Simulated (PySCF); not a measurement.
C$_{6}$H$_{15}$N, charge +1, doublet, geometry from GFN2-xTB (a state made from the parent by changing its charge; the spin is typed, not shown lowest). Base run: DF-SVWN5/cc-pVDZ in PySCF.

The PySCF input:
```python
from pyscf import gto, scf, dft

mol = gto.Mole()
mol.atom = '''
    C    -1.80130501    1.80164007   -0.21755686
    C    -0.37807909    1.45575164   -0.61154771
    N     0.17188018    0.25369209   -0.08105402
    C    -0.46969837   -0.49782927    0.93582021
    C    -1.17405420   -1.75169144    0.37252662
    C     1.36671176   -0.24045159   -0.68704506
    C     2.36503637   -0.89364577    0.26457200
    H    -1.88986674    2.05490821    0.83671901
    H    -2.11004005    2.67593324   -0.78474123
    H    -2.49009737    0.99254479   -0.44616199
    H    -0.29958589    1.41507651   -1.70811778
    H     0.28091422    2.28943310   -0.31260215
    H     0.27604111   -0.83450141    1.66167980
    H    -1.20779993    0.12177877    1.44268188
    H    -0.45562756   -2.43376419   -0.07230423
    H    -1.91117249   -1.47416436   -0.37547853
    H    -1.67932295   -2.26079944    1.18732880
    H     1.08945335   -0.99206157   -1.44513313
    H     1.84863727    0.58095424   -1.22485663
    H     2.01253166   -1.84303755    0.65607984
    H     3.28531844   -1.08488057   -0.28018911
    H     2.59578693   -0.22590631    1.09185867
'''
mol.basis = 'cc-pvdz'
mol.charge = 1
mol.spin = 1
mol.verbose = 4
mol.build()

mf = dft.UKS(mol)
mf.xc = 'lda,vwn'
mf = mf.density_fit(auxbasis='def2-universal-jkfit')
mf.kernel()
```

The base run was repeated with changes; each row names its change, and settings that it needs were set with it.

```tsv
change	ΔE vs base (µEh)	SCF cycles	<S^2>	outcome
base	0.0	11	0.752	converged
init_guess = atom	0.0	12	0.752	converged
level_shift = 0.1 (with mf.max_cycle = 100)	0.0	11	0.752	converged
diis_space = 20	0.0	11	0.752	converged
diis_space = 4	0.0	14	0.752	converged
solver = newton	0.0	-	0.752	converged
conv_tol = 1e-6	0.1	8	0.752	converged
diis = off; damp = 0.6 (with mf.diis_start_cycle = 200; with mf.max_cycle = 150)	0.0	20	0.752	converged
DIIS = ADIIS	0.0	19	0.752	converged
init_guess = 1e	0.0	17	0.752	converged
diis = off; damp = 0.3 (with mf.diis_start_cycle = 200; with mf.max_cycle = 150)	-	-	-	cut at the time limit
init_guess = mod_huckel	0.0	14	0.752	converged
diis = off (with mf.max_cycle = 100)	-	100	-	not converged
```

Open shells are given as the SCF converged; they aren't shown to be the lowest states, and a large step between rows can be another state.
